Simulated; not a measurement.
The numbers below are computed, except where a source is named.
The mean radii <r> (bohr) of the occupied orbitals of an atom or ion are listed with their occupations. Code: a radial shooting solver on a logarithmic mesh with Libxc functionals. Model: scalar-relativistic Kohn-Sham, PBEsol, spin-unpolarised, spherical densities, point nucleus.

orbital  occ.      <r>
1s          2  0.01063
2s          2  0.04464
2p          6  0.04413
3s          2   0.1161
3p          6   0.1247
3d         10   0.1146
4s          2   0.2483
4p          6   0.2758
4d         10   0.2847
4f         14   0.2720
5s          2   0.4948
5p          6   0.5689
5d         10   0.6470
6s          2    1.037
6p          6    1.297
5f         13   0.8146
7s          1    2.520
6d          4    1.877
7p          2    3.508

Name the element and its charge.

Answer. Z = 107, bohrium, charge +1: Bh+ in [Rn] 5f13 6d4 7s1 7p2. The 1s radius gives Z: for a bare nucleus <r> = (2 gamma + 1)/(2Z) with gamma = sqrt(1 - (Z/c)^2), 0.01051 bohr for Z = 107, and screening makes it slightly larger (0.01063 here). The occupations add up to 106, and the charge is Z minus that.

The run behind this took 0.22 s (wall time) on one thread (processor not recorded).
